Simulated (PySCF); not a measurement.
PySCF job for C₄H₅NO, SMILES o1c(N)ccc1, PBE0/def2-TZVP. Coordinates come from a B3LYP-D3(BJ)/def2-SVP optimisation. Other conformers were not sampled.

```python
import numpy as np
from pyscf import gto, scf, dft, lo
from pyscf.data import radii
from pyscf.prop.polarizability import rks as pol

mol = gto.M(
    atom='''
    N     2.02392464    0.17084545   -0.17856624
    C     0.64864821    0.16394032   -0.04032463
    C    -0.30576195    1.15114141   -0.01579306
    C    -1.56842857    0.46327538    0.06225761
    C    -1.29038899   -0.86866730    0.08494004
    O     0.07128850   -1.05660564    0.02060381
    H     2.45676536    1.05077672    0.08002707
    H     2.48239001   -0.62125793    0.26335514
    H    -0.13293354    2.22351721   -0.05205745
    H    -2.55716917    0.91600538    0.10124707
    H    -1.89124531   -1.77025323    0.14608141
    ''',
    basis='def2-TZVP',
    charge=0,
    spin=0,
    max_memory=1600,
    verbose=4,
)
mf = dft.RKS(mol, xc='pbe0').density_fit(auxbasis='def2-universal-jkfit')
mf.grids.level = 3
mf.conv_tol = 1e-10
mf.max_cycle = 100
mf.kernel()
mf.analyze()

# [left out here: the lines that compute and print the populations, bond orders and multipoles]
```

Program output:

```
PySCF version 2.14.0

[INPUT] verbose = 4
[INPUT] num. atoms = 11
[INPUT] num. electrons = 44
[INPUT] charge = 0
[INPUT] spin (= nelec alpha-beta = 2S) = 0
[INPUT] symmetry False subgroup None
[INPUT] Mole.unit = angstrom
[INPUT] Symbol           X                Y                Z      unit          X                Y                Z       unit  Magmom
[INPUT]  1 N      2.023924640000   0.170845450000  -0.178566240000 AA    3.824663266359   0.322851110128  -0.337441288693 Bohr   0.0
[INPUT]  2 C      0.648648210000   0.163940320000  -0.040324630000 AA    1.225767468089   0.309802305574  -0.076202506774 Bohr   0.0
[INPUT]  3 C     -0.305761950000   1.151141410000  -0.015793060000 AA   -0.577806344813   2.175341995546  -0.029844558069 Bohr   0.0
[INPUT]  4 C     -1.568428570000   0.463275380000   0.062257610000 AA   -2.963900443243   0.875463588454   0.117649832070 Bohr   0.0
[INPUT]  5 C     -1.290388990000  -0.868667300000   0.084940040000 AA   -2.438481785254  -1.641543290365   0.160513412610 Bohr   0.0
[INPUT]  6 O      0.071288500000  -1.056605640000   0.020603810000 AA    0.134715740831  -1.996695281271   0.038935558023 Bohr   0.0
[INPUT]  7 H      2.456765360000   1.050776720000   0.080027070000 AA    4.642613682718   1.985680218869   0.151229244851 Bohr   0.0
[INPUT]  8 H      2.482390010000  -0.621257930000   0.263355140000 AA    4.691037253256  -1.174007340414   0.497669088096 Bohr   0.0
[INPUT]  9 H     -0.132933540000   2.223517210000  -0.052057450000 AA   -0.251207983369   4.201838560157  -0.098374323243 Bohr   0.0
[INPUT] 10 H     -2.557169170000   0.916005380000   0.101247070000 AA   -4.832349385481   1.730999296828   0.191329233215 Bohr   0.0
[INPUT] 11 H     -1.891245310000  -1.770253230000   0.146081410000 AA   -3.573935670268  -3.345293775827   0.276053856790 Bohr   0.0

nuclear repulsion = 224.38250302805
number of shells = 86
number of NR pGTOs = 316
number of NR cGTOs = 216
basis = def2-TZVP
ecp = {}


[settings echo left out]
[...]
MO #191 energy= 5.08312278132646   occ= 0
MO #192 energy= 5.1332161694575    occ= 0
MO #193 energy= 5.16828313394748   occ= 0
MO #194 energy= 5.22854347115783   occ= 0
MO #195 energy= 5.26652948260024   occ= 0
MO #196 energy= 5.41723737282995   occ= 0
MO #197 energy= 5.4594561727473    occ= 0
MO #198 energy= 5.58238362444385   occ= 0
MO #199 energy= 5.74239228527714   occ= 0
MO #200 energy= 5.75911901626656   occ= 0
MO #201 energy= 5.81377196525991   occ= 0
MO #202 energy= 5.86428875587007   occ= 0
MO #203 energy= 5.95939092901924   occ= 0
MO #204 energy= 6.33452395707156   occ= 0
MO #205 energy= 6.58412588053499   occ= 0
MO #206 energy= 6.69562875014122   occ= 0
MO #207 energy= 6.82878210839959   occ= 0
MO #208 energy= 6.83751927941914   occ= 0
MO #209 energy= 7.23178123124648   occ= 0
MO #210 energy= 7.35075298876469   occ= 0
MO #211 energy= 22.2558542713298   occ= 0
MO #212 energy= 22.602642107557    occ= 0
MO #213 energy= 22.7731970332725   occ= 0
MO #214 energy= 23.1999531361733   occ= 0
MO #215 energy= 32.0740367027394   occ= 0
MO #216 energy= 44.1624693595069   occ= 0
 ** Mulliken pop on meta-lowdin orthogonal AOs  **
 ** Mulliken pop  **
pop of  0 N 1s            1.99993
pop of  0 N 2s            1.28478
pop of  0 N 3s            0.00426
pop of  0 N 4s            0.00122
pop of  0 N 5s            0.00004
pop of  0 N 2px           1.17040
pop of  0 N 2py           1.24319
pop of  0 N 2pz           1.71586
pop of  0 N 3px           0.00420
pop of  0 N 3py           0.00360
pop of  0 N 3pz           0.01787
pop of  0 N 4px           0.00065
pop of  0 N 4py           0.00109
pop of  0 N 4pz           0.00050
pop of  0 N 3dxy          0.00041
pop of  0 N 3dyz          0.00269
pop of  0 N 3dz^2         0.00278
pop of  0 N 3dxz          0.00164
pop of  0 N 3dx2-y2       0.00194
pop of  0 N 4dxy          0.00035
pop of  0 N 4dyz          0.00009
pop of  0 N 4dz^2         0.00019
pop of  0 N 4dxz          0.00007
pop of  0 N 4dx2-y2       0.00003
pop of  0 N 4f-3          0.00002
pop of  0 N 4f-2          0.00011
pop of  0 N 4f-1          0.00021
pop of  0 N 4f+0          0.00057
pop of  0 N 4f+1          0.00023
pop of  0 N 4f+2          0.00005
pop of  0 N 4f+3          0.00081
pop of  1 C 1s            1.99991
pop of  1 C 2s            0.90650
pop of  1 C 3s            0.00578
pop of  1 C 4s            0.00051
pop of  1 C 5s            0.00019
pop of  1 C 2px           0.90308
pop of  1 C 2py           0.84537
pop of  1 C 2pz           1.02375
pop of  1 C 3px           0.00484
pop of  1 C 3py           0.00849
pop of  1 C 3pz           0.00222
pop of  1 C 4px           0.00082
pop of  1 C 4py           0.00070
pop of  1 C 4pz           0.00038
pop of  1 C 3dxy          0.00196
pop of  1 C 3dyz          0.00295
pop of  1 C 3dz^2         0.00227
pop of  1 C 3dxz          0.00480
pop of  1 C 3dx2-y2       0.00151
pop of  1 C 4dxy          0.00045
pop of  1 C 4dyz          0.00006
pop of  1 C 4dz^2         0.00015
pop of  1 C 4dxz          0.00009
pop of  1 C 4dx2-y2       0.00101
pop of  1 C 4f-3          0.00016
pop of  1 C 4f-2          0.00006
pop of  1 C 4f-1          0.00053
pop of  1 C 4f+0          0.00069
pop of  1 C 4f+1          0.00094
pop of  1 C 4f+2          0.00013
pop of  1 C 4f+3          0.00067
pop of  2 C 1s            1.99990
pop of  2 C 2s            0.98020
pop of  2 C 3s            0.00363
pop of  2 C 4s            0.00047
pop of  2 C 5s            0.00009
pop of  2 C 2px           0.99926
pop of  2 C 2py           1.08178
pop of  2 C 2pz           1.17884
pop of  2 C 3px           0.00476
pop of  2 C 3py           0.00374
pop of  2 C 3pz           0.00647
pop of  2 C 4px           0.00071
pop of  2 C 4py           0.00100
pop of  2 C 4pz           0.00014
pop of  2 C 3dxy          0.00190
pop of  2 C 3dyz          0.00074
pop of  2 C 3dz^2         0.00240
pop of  2 C 3dxz          0.00085
pop of  2 C 3dx2-y2       0.00066
pop of  2 C 4dxy          0.00018
pop of  2 C 4dyz          0.00015
pop of  2 C 4dz^2         0.00018
pop of  2 C 4dxz          0.00006
pop of  2 C 4dx2-y2       0.00065
pop of  2 C 4f-3          0.00069
pop of  2 C 4f-2          0.00004
pop of  2 C 4f-1          0.00079
pop of  2 C 4f+0          0.00048
pop of  2 C 4f+1          0.00031
pop of  2 C 4f+2          0.00008
pop of  2 C 4f+3          0.00021
pop of  3 C 1s            1.99991
pop of  3 C 2s            0.98556
pop of  3 C 3s            0.00376
pop of  3 C 4s            0.00038
pop of  3 C 5s            0.00007
pop of  3 C 2px           1.07142
pop of  3 C 2py           1.03477
pop of  3 C 2pz           1.05522
pop of  3 C 3px           0.00386
pop of  3 C 3py           0.00514
pop of  3 C 3pz           0.00297
pop of  3 C 4px           0.00067
pop of  3 C 4py           0.00083
pop of  3 C 4pz           0.00017
pop of  3 C 3dxy          0.00112
pop of  3 C 3dyz          0.00117
pop of  3 C 3dz^2         0.00243
pop of  3 C 3dxz          0.00129
pop of  3 C 3dx2-y2       0.00150
pop of  3 C 4dxy          0.00042
pop of  3 C 4dyz          0.00004
pop of  3 C 4dz^2         0.00018
pop of  3 C 4dxz          0.00016
pop of  3 C 4dx2-y2       0.00036
pop of  3 C 4f-3          0.00086
pop of  3 C 4f-2          0.00008
pop of  3 C 4f-1          0.00040
pop of  3 C 4f+0          0.00036
pop of  3 C 4f+1          0.00070
pop of  3 C 4f+2          0.00004
pop of  3 C 4f+3          0.00012
pop of  4 C 1s            1.99991
pop of  4 C 2s            0.97389
pop of  4 C 3s            0.00489
pop of  4 C 4s            0.00055
pop of  4 C 5s            0.00012
pop of  4 C 2px           0.77630
pop of  4 C 2py           1.08221
pop of  4 C 2pz           1.13383
pop of  4 C 3px           0.00802
pop of  4 C 3py           0.00604
pop of  4 C 3pz           0.00637
pop of  4 C 4px           0.00040
pop of  4 C 4py           0.00080
pop of  4 C 4pz           0.00036
pop of  4 C 3dxy          0.00153
pop of  4 C 3dyz          0.00116
pop of  4 C 3dz^2         0.00226
pop of  4 C 3dxz          0.00265
pop of  4 C 3dx2-y2       0.00279
pop of  4 C 4dxy          0.00075
pop of  4 C 4dyz          0.00017
pop of  4 C 4dz^2         0.00017
pop of  4 C 4dxz          0.00024
pop of  4 C 4dx2-y2       0.00022
pop of  4 C 4f-3          0.00020
pop of  4 C 4f-2          0.00010
pop of  4 C 4f-1          0.00079
pop of  4 C 4f+0          0.00046
pop of  4 C 4f+1          0.00048
pop of  4 C 4f+2          0.00003
pop of  4 C 4f+3          0.00071
pop of  5 O 1s            1.99995
pop of  5 O 2s            1.59039
pop of  5 O 3s            0.00430
pop of  5 O 4s            0.00054
pop of  5 O 5s            0.00002
pop of  5 O 2px           1.36703
pop of  5 O 2py           1.56826
pop of  5 O 2pz           1.70599
pop of  5 O 3px           0.00559
pop of  5 O 3py           0.00385
pop of  5 O 3pz           0.00242
pop of  5 O 4px           0.00014
pop of  5 O 4py           0.00022
pop of  5 O 4pz           0.00053
pop of  5 O 3dxy          0.00223
pop of  5 O 3dyz          0.00231
pop of  5 O 3dz^2         0.00307
pop of  5 O 3dxz          0.00097
pop of  5 O 3dx2-y2       0.00323
pop of  5 O 4dxy          0.00012
pop of  5 O 4dyz          0.00013
pop of  5 O 4dz^2         0.00034
pop of  5 O 4dxz          0.00004
pop of  5 O 4dx2-y2       0.00015
pop of  5 O 4f-3          0.00004
pop of  5 O 4f-2          0.00004
pop of  5 O 4f-1          0.00017
pop of  5 O 4f+0          0.00018
pop of  5 O 4f+1          0.00018
pop of  5 O 4f+2          0.00002
pop of  5 O 4f+3          0.00034
pop of  6 H 1s            0.73764
pop of  6 H 2s            0.00620
pop of  6 H 3s            0.00409
pop of  6 H 2px           0.00032
pop of  6 H 2py           0.00056
pop of  6 H 2pz           0.00162
pop of  7 H 1s            0.73815
pop of  7 H 2s            0.00670
pop of  7 H 3s            0.00418
pop of  7 H 2px           0.00035
pop of  7 H 2py           0.00060
pop of  7 H 2pz           0.00162
pop of  8 H 1s            0.86375
pop of  8 H 2s            0.00482
pop of  8 H 3s            0.00247
pop of  8 H 2px           0.00007
pop of  8 H 2py           0.00077
pop of  8 H 2pz           0.00032
pop of  9 H 1s            0.85702
pop of  9 H 2s            0.00527
pop of  9 H 3s            0.00259
pop of  9 H 2px           0.00069
pop of  9 H 2py           0.00017
pop of  9 H 2pz           0.00021
pop of  10 H 1s           0.84959
pop of  10 H 2s           0.00645
pop of  10 H 3s           0.00300
pop of  10 H 2px          0.00041
pop of  10 H 2py          0.00065
pop of  10 H 2pz          0.00042
 [note: PySCF takes these on meta-Lowdin orbitals]
 ** Mulliken atomic charges  **
charge of    0N =     -0.45979
charge of    1C =      0.27905
charge of    2C =     -0.27139
charge of    3C =     -0.17596
charge of    4C =     -0.00841
charge of    5O =     -0.26280
charge of    6H =      0.24958
charge of    7H =      0.24840
charge of    8H =      0.12779
charge of    9H =      0.13404
charge of   10H =      0.13948
Dipole moment(X, Y, Z, Debye):  1.19855,  0.60273,  1.01451
Mulliken charges [-0.4596  0.2923 -0.2953 -0.1385 -0.0689 -0.2184  0.248   0.2504  0.1248
  0.1244  0.1409] spin [0. 0. 0. 0. 0. 0. 0. 0. 0. 0. 0.]
lowdin charges [-0.0596 -0.3644 -0.2085 -0.1964 -0.2638  0.3352  0.1745  0.1735  0.1377
  0.142   0.1299] spin [0. 0. 0. 0. 0. 0. 0. 0. 0. 0. 0.]
meta_lowdin charges [-0.4598  0.279  -0.2714 -0.176  -0.0084 -0.2628  0.2496  0.2484  0.1278
  0.134   0.1395] spin [0. 0. 0. 0. 0. 0. 0. 0. 0. 0. 0.]
IAO charges [-0.5383  0.2937 -0.3051 -0.2074 -0.0325 -0.2695  0.2842  0.2831  0.1573
  0.1643  0.1703] spin [0. 0. 0. 0. 0. 0. 0. 0. 0. 0. 0.]
bond order N1-C2: Mayer 1.125, Wiberg (Lowdin) 1.580
bond order N1-C3: Mayer 0.042, Wiberg (Lowdin) 0.171
bond order C2-C3: Mayer 1.621, Wiberg (Lowdin) 1.686
bond order C2-C4: Mayer -0.009, Wiberg (Lowdin) 0.299
bond order C3-C4: Mayer 1.246, Wiberg (Lowdin) 1.396
bond order C2-C5: Mayer 0.071, Wiberg (Lowdin) 0.312
bond order C3-C5: Mayer 0.052, Wiberg (Lowdin) 0.315
bond order C4-C5: Mayer 1.716, Wiberg (Lowdin) 1.854
bond order N1-O6: Mayer -0.002, Wiberg (Lowdin) 0.116
bond order C2-O6: Mayer 1.137, Wiberg (Lowdin) 1.541
bond order C3-O6: Mayer 0.030, Wiberg (Lowdin) 0.193
bond order C4-O6: Mayer 0.038, Wiberg (Lowdin) 0.211
bond order C5-O6: Mayer 1.049, Wiberg (Lowdin) 1.481
bond order N1-H7: Mayer 0.918, Wiberg (Lowdin) 0.928
bond order C2-H7: Mayer 0.010, Wiberg (Lowdin) 0.102
bond order N1-H8: Mayer 0.907, Wiberg (Lowdin) 0.924
bond order C2-H8: Mayer 0.011, Wiberg (Lowdin) 0.104
bond order C3-H9: Mayer 0.953, Wiberg (Lowdin) 0.852
bond order C4-H10: Mayer 0.964, Wiberg (Lowdin) 0.848
bond order C5-H11: Mayer 0.963, Wiberg (Lowdin) 0.882
dipole / D [1.1986 0.6027 1.0145] traceless quadrupole (Buckingham) / D A [[ 7.9277  2.6248  3.7483]
 [ 2.6248  1.5407 -0.5226]
 [ 3.7483 -0.5226 -9.4684]]
ESP charges [-0.7569  0.4017 -0.3818 -0.2076 -0.2117 -0.1131  0.3493  0.3369  0.197
  0.1895  0.1966]
Isotropic polarizability 55.2217600483
Polarizability anisotropy 31.8150710837
```

The calculation finished and met its thresholds. Polarizabilities are in bohr³. The anisotropy that PySCF prints uses only the diagonal elements of the tensor in the input frame; the off-diagonal elements are not zero here, so the rotation-invariant anisotropy is slightly larger.

Cost: about 110 core-seconds (a rough figure).
